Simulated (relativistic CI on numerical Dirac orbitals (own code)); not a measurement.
**Level scheme of At⁵⁶⁺**

Calculated at this level of theory: Dirac-Coulomb-Breit CI, separate exchange-only KLI orbitals for each configuration, model QED, unscaled Slater integrals (own radial code, finite nucleus).

CI space (outside the closed core [Ar]): 3d¹⁰4s, 3d¹⁰4p, 3d¹⁰4d, 3d¹⁰4f, 3d¹⁰5s, 3d¹⁰5p, 3d¹⁰5d, 3d¹⁰5f, 3d¹⁰5g, 3d¹⁰6s, 3d⁹4s², 3d¹⁰6p, 3d¹⁰6d, 3d¹⁰6f, 3d⁹4s4p, 3d¹⁰7s, 3d⁹4s4d, 3d¹⁰8s, 3d⁹4s4f, 3d⁹4s5s, 3d⁹4s5p, 3d⁹4s5d, 3d⁹4s5f. Double excitations out of closed p, d and f shells are left out; levels of such configurations are missing from the list, as are those of other unlisted configurations, and high levels can miss mixing partners.

The lowest level is 3d¹⁰4s ²S1/2, with 100 % of that term; Hund's rules for 3d¹⁰4s give ²S with J = 1/2, in agreement.

```csv
No.,Configuration,Term,J,E (Ry),%,Next component (%),Lifetime (s)
1,3d¹⁰4s,²S,1/2,0.000,100,,
2,3d¹⁰4p,²P°,1/2,9.274,100,,1.43e-11
3,3d¹⁰4p,²P°,3/2,24.798,100,,7.08e-13
4,3d¹⁰4d,²D,3/2,38.608,100,,4.38e-13
5,3d¹⁰4d,²D,5/2,41.865,100,,1.77e-12
6,3d¹⁰4f,²F°,5/2,56.449,100,,2.10e-12
7,3d¹⁰4f,²F°,7/2,57.371,100,,3.09e-12
8,3d¹⁰5s,²S,1/2,106.671,100,,4.53e-14
9,3d¹⁰5p,²P°,1/2,111.220,100,,5.01e-14
10,3d¹⁰5p,²P°,3/2,118.582,100,,9.42e-14
11,3d¹⁰5d,²D,3/2,125.219,100,,7.83e-14
12,3d¹⁰5d,²D,5/2,126.810,100,,6.35e-14
13,3d¹⁰5f,²F°,5/2,133.323,100,,3.61e-14
14,3d¹⁰5f,²F°,7/2,133.846,100,,3.58e-14
15,3d¹⁰5g,²G,7/2,137.338,100,,1.98e-14
16,3d¹⁰5g,²G,9/2,137.562,100,,2.00e-14
17,3d¹⁰6s,²S,1/2,160.225,100,,5.09e-14
18,3d¹⁰6p,²P°,1/2,162.768,100,,5.44e-14
19,3d⁹4s²,²D,5/2,163.053,100,,6.61e-11
20,3d¹⁰6p,²P°,3/2,166.841,100,,9.49e-14
21,3d¹⁰6d,²D,3/2,170.533,100,,7.70e-14
22,3d⁹4s4p,⁴P°,5/2,170.987,29,29 ⁴D°,2.02e-10
23,3d¹⁰6d,²D,5/2,171.432,100,,6.49e-14
24,3d⁹4s4p,²F°,7/2,171.716,39,37 ⁴F°,3.19e-11
25,3d⁹4s4p,²F°,5/2,171.757,39,24 ⁴P°,2.44e-11
26,3d⁹4s4p,²P°,3/2,171.844,37,31 ²D°,1.33e-11
27,3d⁹4s²,²D,3/2,172.549,100,,5.92e-11
28,3d¹⁰6f,²F°,5/2,174.973,100,,4.14e-14
29,3d¹⁰6f,²F°,7/2,175.285,100,,4.15e-14
30,3d⁹4s4p,⁴F°,3/2,180.512,64,16 ²D°,3.79e-13
```

Energies count from the lowest computed level; ° marks odd parity; lifetimes are radiative, by E1, M1, E2, M2, E3 decay to levels of this space only.

The mean weight of the leading LS term, summed over parents, in these 30 levels is 90 %, and that of the leading jj configuration (from the same eigenvectors) 100 %.

At this charge energies of transitions that change n are usually good to better than 1 %, and those within a shell (Δn = 0) to a few per cent.

LS names give the leading component of a level, which can be under half, so a name can repeat, a term be missing and a line seem to break the LS rules.

Time and hardware: the run behind this took 1.1 s of wall time on one thread of Arm Neoverse V2. The host was shared with other jobs.
